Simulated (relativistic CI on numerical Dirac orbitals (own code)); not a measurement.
**Level scheme of Fr⁷¹⁺**

Computed by Dirac-Coulomb-Breit CI, orbitals from a KLI potential per configuration, model QED (radiative potential, 1s self-energy scaled to tabulated hydrogen-like ionisation energies), unscaled Slater integrals (own radial code, finite nucleus).

Configuration list (outside the closed core [Ne]): 3s2 3p4, 3s2 3p3 3d, 3s 3p5, 3p6, 3s 3p4 3d, 3s 3p3 3d2, 3p5 3d, 3s2 3p2 3d 4p, 3s2 3p3 4s, 3s 3p3 3d 4s, 3p5 4s, 3s2 3p3 4p, 3p5 4p, 3s2 3p3 4d, 3s2 3p3 4f, 3s 3p4 4s, 3p4 3d 4p, 3s 3p4 4p, 3s 3p4 4d, 3s 3p4 4f, 3s2 3p3 5s, 3s2 3p3 5p, 3s2 3p2 4s 4p, 3s2 3p3 5d, 3s2 3p3 5f, 3s2 3p3 5g, 3s 3p3 4s2, 3s 3p4 5s, 3s2 3p2 3d2, 3s2 3p 3d3, 3s 3p2 3d3, 3s2 3p 3d2 4s, 3s2 3p 3d2 4p, 3s2 3p 3d2 4d, 3p4 3d2, 3p3 3d3, 3p3 3d2 4s, 3p3 3d2 4p, 3p3 3d2 4d, 3s2 3p2 3d 4s, 3s 3p2 3d2 4s, 3s2 3p 3d 4s2, 3s2 3p 3d 4s 4p, 3s2 3p 3d 4s 4d, 3p4 3d 4s, 3p3 3d 4s2, 3p3 3d 4s 4p, 3p3 3d 4s 4d, 3s2 3p2 4s2, 3s 3p2 3d 4s2, 3s2 3p 4s2 4p, 3s2 3p 4s2 4d, 3s2 3p2 4p2, 3s2 3p 3d 4p2, 3s 3p2 3d 4p2, 3s2 3p 4s 4p2, 3s2 3p 4p3, 3s2 3p 4p2 4d, 3s 3p3 4s 4p, 3s 3p2 3d 4s 4p, 3s 3p2 4s2 4p, 3s 3p2 4s 4p2, 3s 3p2 4s 4p 4d. Double excitations out of closed p, d and f shells are left out; levels of such configurations are missing from the list, as are those of other unlisted configurations, and high levels can miss mixing partners. These lack a partner that the ground configuration has and come out too high: 3s2 3p3 4f, 3s 3p4 4p, 3s 3p4 4d, 3s 3p4 4f, 3s2 3p3 5s.

The lowest level is 3s2 3p4 3P_2, with 67 % of that term; Hund's rules for 3s2 3p4 give 3P with J = 2, in agreement.

```csv
No.,Configuration,Term,J,E (10³ cm⁻¹),%,Lifetime (s),jj configuration (%)
1,3s2 3p4,3P,2,0.0,67,,3p3/2^2 (100)
2,3s2 3p4,1S,0,199.9,65,4.79e-02,3p3/2^2 (99)
3,3s2 3p3 3d,3D°,2,2335.8,32,6.89e-11,3p3/2 3d3/2 (100)
4,3s2 3p3 3d,3D°,1,2426.2,35,3.05e-11,3p3/2 3d3/2 (99)
5,3s2 3p3 3d,3F°,3,2427.0,27,2.22e-10,3p3/2 3d3/2 (99)
6,3s2 3p3 3d,3P°,0,2427.9,64,3.02e-01,3p3/2 3d3/2 (100)
7,3s2 3p3 3d,3F°,4,3742.4,51,3.93e-08,3p3/2 3d5/2 (100)
8,3s2 3p3 3d,3D°,2,3826.2,34,2.53e-12,3p3/2 3d5/2 (99)
9,3s2 3p3 3d,3D°,3,4004.7,46,8.43e-13,3p3/2 3d5/2 (99)
10,3s2 3p3 3d,3D°,1,4124.5,33,1.31e-12,3p3/2 3d5/2 (99)
11,3s2 3p2 3d2,3F,2,4776.9,41,2.21e-11,3p1/2^2 3d3/2^2 (100)
12,3s2 3p2 3d2,3P,0,5036.6,59,1.58e-11,3p1/2^2 3d3/2^2 (99)
13,3s2 3p4,3P,1,6215.8,99,1.81e-10,3p1/2 3p3/2^3 (99)
14,3s2 3p2 3d2,3F,3,6240.9,33,1.57e-12,3p1/2^2 3d3/2 3d5/2 (99)
15,3s2 3p4,1D,2,6306.4,67,1.77e-10,3p1/2 3p3/2^3 (99)
16,3s2 3p2 3d2,3P,2,6350.8,23,1.41e-12,3p1/2^2 3d3/2 3d5/2 (99)
17,3s2 3p2 3d2,1G,4,6395.8,26,1.34e-12,3p1/2^2 3d3/2 3d5/2 (99)
18,3s2 3p2 3d2,3P,1,6406.7,38,1.32e-12,3p1/2^2 3d3/2 3d5/2 (99)
19,3s2 3p2 3d2,3F,4,7791.4,32,8.06e-13,3p1/2^2 3d5/2^2 (99)
20,3s2 3p2 3d2,3P,2,7889.5,22,7.00e-13,3p1/2^2 3d5/2^2 (99)
21,3s 3p5,3P°,2,8147.0,85,3.09e-13,3s 3p3/2^3 (85)
22,3s2 3p2 3d2,3P,0,8154.2,62,6.23e-13,3p1/2^2 3d5/2^2 (98)
23,3s 3p5,1P°,1,8319.1,29,3.95e-13,3p1/2 3p3/2^2 3d3/2 (52)
24,3s2 3p3 3d,3F°,2,8448.8,44,7.52e-11,3p1/2 3p3/2^2 3d3/2 (98)
25,3s2 3p3 3d,5D°,0,8465.3,54,3.49e-11,3p1/2 3p3/2^2 3d3/2 (99)
26,3s2 3p3 3d,3D°,1,8497.3,40,5.21e-13,3p1/2 3p3/2^2 3d3/2 (78)
27,3s2 3p3 3d,3G°,3,8527.1,36,5.24e-12,3p1/2 3p3/2^2 3d3/2 (99)
28,3s2 3p3 3d,3G°,4,8597.6,50,1.10e-09,3p1/2 3p3/2^2 3d3/2 (100)
29,3s2 3p3 3d,3F°,2,8741.7,68,1.25e-12,3p1/2 3p3/2^2 3d3/2 (98)
30,3s2 3p3 3d,3D°,3,8882.8,35,9.37e-14,3p1/2 3p3/2^2 3d3/2 (99)
31,3s2 3p3 3d,3D°,2,8973.2,33,6.05e-14,3p1/2 3p3/2^2 3d3/2 (89)
32,3s2 3p3 3d,3S°,1,9043.0,30,6.02e-14,3p1/2 3p3/2^2 3d3/2 (88)
33,3s2 3p3 3d,3D°,1,9168.6,34,4.24e-14,3p1/2 3p3/2^2 3d3/2 (79)
34,3s2 3p3 3d,5D°,4,9815.4,53,2.52e-10,3p1/2 3p3/2^2 3d5/2 (100)
35,3s2 3p3 3d,3D°,3,9817.0,53,7.33e-11,3p1/2 3p3/2^2 3d5/2 (99)
36,3s2 3p3 3d,3F°,4,9939.9,71,4.21e-10,3p1/2 3p3/2^2 3d5/2 (99)
37,3s2 3p3 3d,3G°,5,9967.4,100,4.77e-10,3p1/2 3p3/2^2 3d5/2 (100)
38,3s2 3p3 3d,3D°,1,9987.0,48,3.40e-12,3p1/2 3p3/2^2 3d5/2 (98)
39,3s2 3p3 3d,1S°,0,10009.4,55,3.88e-12,3p1/2 3p3/2^2 3d5/2 (99)
40,3s2 3p3 3d,3D°,2,10159.9,44,2.06e-11,3p1/2 3p3/2^2 3d5/2 (99)
41,3s2 3p3 3d,1F°,3,10225.9,36,1.82e-10,3p1/2 3p3/2^2 3d5/2 (99)
42,3s2 3p3 3d,3D°,2,10260.2,48,8.29e-13,3p1/2 3p3/2^2 3d5/2 (98)
43,3s2 3p3 3d,3S°,1,10286.0,40,6.15e-13,3p1/2 3p3/2^2 3d5/2 (97)
44,3s 3p4 3d,5D,2,10326.2,32,8.25e-13,3s 3p3/2^2 3d3/2 (93)
45,3s2 3p3 3d,1F°,3,10342.5,46,6.76e-13,3p1/2 3p3/2^2 3d5/2 (98)
```

Energies count from the lowest computed level; ° marks odd parity; lifetimes are radiative, by E1, M1, E2, M2, E3 decay to levels of this space only. Filled j subshells are mostly left out of the jj labels.

The mean weight of the leading LS term, summed over parents, in these 45 levels is 47 %, and that of the leading jj configuration (from the same eigenvectors) 96 %, so jj coupling describes them better and the LS labels are nominal.

At this charge energies of transitions that change n are usually good to better than 1 %, and those within a shell (Δn = 0) to a few per cent.

LS names give the leading component of a level, which can be under half, so a name can repeat, a term be missing and a line seem to break the LS rules.

Timing: the calculation behind this needed 16 s on one thread of Arm Neoverse V1. The host was shared, so the time is rough.
